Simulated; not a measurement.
Co3+, 24 electrons, occupied as [Ar] 3d6. Calculated with a radial shooting solver on a logarithmic mesh with Libxc functionals: scalar-relativistic Kohn-Sham, HCTH/407, spin-unpolarised, spherical densities, finite nucleus; Fermi nuclear charge, rms radius 3.7875 fm.

Normalised radial functions P(r) = r R(r), r in bohr:

r,3p
0.004705,0.0051
0.00539,0.0066
0.006127,0.0084
0.007019,0.0108
0.008042,0.0139
0.00914,0.0175
0.01047,0.0225
0.0119,0.0283
0.01363,0.0361
0.01562,0.0459
0.01775,0.0574
0.02034,0.0725
0.02312,0.0899
0.02649,0.1124
0.03035,0.1396
0.03449,0.1701
0.03951,0.2081
0.04491,0.2494
0.05145,0.2990
0.05895,0.3539
0.067,0.4092
0.07676,0.4694
0.08724,0.5244
0.09995,0.5763
0.1145,0.6151
0.1301,0.6327
0.1491,0.6235
0.1708,0.5771
0.1942,0.4932
0.2224,0.3573
0.2528,0.1856
0.2896,-0.0374
0.3318,-0.2892
0.3771,-0.5351
0.4321,-0.7828
0.4911,-0.9806
0.5626,-1.1302
0.6446,-1.2012
0.7326,-1.1914
0.8394,-1.1063
0.954,-0.9718
1.093,-0.7940
1.252,-0.6051
1.423,-0.4375
1.63,-0.2868
1.853,-0.1782
2.123,-0.0982
2.432,-0.0487
2.765,-0.0224
3.167,-0.0085
3.6,-0.0029
4.124,-0.0008
4.725,-0.0002
5.37,0.0000
6.153,0.0000
6.993,0.0000
8.012,0.0000

3p: eigenvalue -104.68 eV, 1 radial node at r = 0.284 bohr, <r> = 0.803 bohr, 90 % of the charge inside 1.23 bohr.

Run time: the run behind this needed 0.22 s (wall time) on one thread of Intel Xeon Platinum 8259CL. The host was shared with other jobs, which can slow a run.
